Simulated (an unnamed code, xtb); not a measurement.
Isomers of C4H6BF in order of energy

12 gas-phase structures of C4H6BF, from a drawn sample of its isomers (lower ones may exist). Each was relaxed with GFN2-xTB:

A. `B/C=C(\F)C=C`, a singlet
B. `B/C(C=C)=C/F`, a singlet
C. `BC(=C)/C=C\F`, a singlet
D. `B/C(F)=C\C=C`, a singlet
E. `B/C(C=C)=C\F`, a singlet
F. `B/C(F)=C/C=C`, a singlet
G. `BC(=C)C(=C)F`, a singlet
H. `B/C=C/C=C/F`, a singlet
I. `B/C=C(/F)C=C`, a singlet
J. `B/C=C/C(=C)F`, a singlet
K. `B/C=C\C(=C)F`, a singlet
L. `BC(=C)/C=C/F`, a singlet

Question: Which do you expect lowest at r2SCAN-D4/def2-SVP, and how would the others follow?

Answer: Calculated order at r2SCAN-D4/def2-SVP: I (0.0), A (1.8), F (14.1), J (14.5), H (18.9), K (20.8), D (24.8), B (24.8), G (31.3), E (38.2), L (47.0), C (50.1) kJ/mol. Less than 1 kcal/mol parts I and A; F and J; H and K; K and D; D and B; L and C, so the order within those pairs means little.

Energies above the lowest of each column, in kJ/mol; the last columns are at PBE0-D3(BJ)/def2-SVP geometries and were run for some of them only (a dash: not run or not comparable):

```tsv
structure	GFN2-xTB	HF/STO-3G	r2SCAN-D4/def2-SVP	PBE0-D3(BJ)/def2-SVP	CCSD(T)/def2-SVP + ΔMP2/def2-TZVPP
I	0.0	49.3	0.0	0.0	0.0
A	2.3	45.6	1.8	3.0	4.2
F	1.8	61.6	14.1	14.6	11.8
J	6.9	59.5	14.5	13.7	10.4
H	3.2	56.8	18.9	16.7	16.6
K	5.0	0.0	20.8	22.1	24.1
D	2.8	70.4	24.8	–	–
B	17.0	59.7	24.8	–	–
G	19.5	71.1	31.3	–	–
E	18.4	67.4	38.2	–	–
L	21.4	77.3	47.0	–	–
C	26.4	82.7	50.1	–	–
```

CCSD(T)/def2-SVP + ΔMP2/def2-TZVPP puts I lowest of those it was run on, with A within 1 kcal/mol; HF/STO-3G picks K. CCSD(T)/def2-SVP + ΔMP2/def2-TZVPP orders those it was run on as I (0.0), A (4.2), J (10.4), F (11.8), H (16.6), K (24.1) kJ/mol. Less than 1 kcal/mol parts I and A; J and F, so the order within those pairs means little. Flexible structures stand in one conformer each, not always the lowest. Frequencies (GFN2-xTB) were run for A, F, H, I, J, K alone. ΔMP2 is the change of the MP2 energy from the smaller to the larger basis.

Over these structures GFN2-xTB departs from r2SCAN-D4/def2-SVP by 7.0 kJ/mol on average once a common shift is removed. The r2SCAN-D4/def2-SVP energy: about 4.2 s on a shared host (unnamed code).

Hardware for the timed runs behind this: 2 threads of AMD EPYC (Zen 3). The machines were shared, and the unnamed code was a development build.
